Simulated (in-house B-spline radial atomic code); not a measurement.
Radial electron density of Rn41+, [Kr] 4d9. Level of theory: scalar-relativistic (X2C) TPSS, spin-polarised, spherical fractional occupations, Fermi nucleus of rms radius 5.6915 fm; calculated with a B-spline radial code for spherical atoms.

One-electron X2C: radii and densities carry no picture-change correction, so inner-shell <1/r> comes out high (for 1s by about 2 % at Z = 33, 5 % at 54, 10 % at 75, 30 % at 118) and <r> low.

Columns: r (bohr), 4πr²n(r) (electrons per bohr), bar.

```
0.000233    4.294 #
0.000279    5.445 #
0.000335    6.898 ##
0.000402    8.698 ##
0.000482    10.92 ###
0.000579    13.69 ####
0.000695    17.08 #####
0.000833    21.18 ######
   0.001    26.19 #######
  0.0012     32.2 #########
 0.00144    39.32 ##########
 0.00173    47.69 #############
 0.00207    57.07 ###############
 0.00249    67.87 ##################
 0.00299    79.48 #####################
 0.00358    91.36 ########################
  0.0043    103.2 ###########################
 0.00516    113.9 ##############################
 0.00619    122.4 ################################
 0.00743    127.4 ##################################
 0.00892    128.3 ##################################
  0.0107    124.9 #################################
  0.0128    118.3 ###############################
  0.0154      111 #############################
  0.0185    106.9 ############################
  0.0222    110.1 #############################
  0.0266    122.2 ################################
   0.032    141.1 #####################################
  0.0384    158.8 ##########################################
   0.046    166.1 ############################################
  0.0553    158.2 ##########################################
  0.0663    141.2 #####################################
  0.0796    129.9 ##################################
  0.0955    135.4 ####################################
   0.115    149.8 ########################################
   0.138    148.4 #######################################
   0.165    119.6 ################################
   0.198    80.81 #####################
   0.238    62.73 #################
   0.285    68.23 ##################
   0.342    69.91 ###################
   0.411    50.83 #############
   0.493    24.36 ######
   0.591    7.344 ##
    0.71    1.288 
   0.852   0.1243 
    1.02  0.00612 
    1.23 0.0001113
```

On this grid the curve has 4 maxima, near 0.00892, 0.046, 0.115, 0.342 bohr.

The 4d up radial function P(r) = rR(r), positive near the nucleus:

```csv
r (bohr),P
0.0043,0.002546
0.00619,0.006527
0.00892,0.01659
0.0128,0.04083
0.0185,0.09841
0.0266,0.2207
0.0384,0.4553
0.0553,0.8122
0.0796,1.163
0.115,1.116
0.165,0.2336
0.238,-1.23
0.342,-1.932
0.493,-1.221
0.71,-0.3052
1.02,-0.02297
```

Timing: the run behind this took 0.53 s (wall time) on one thread (processor not recorded).
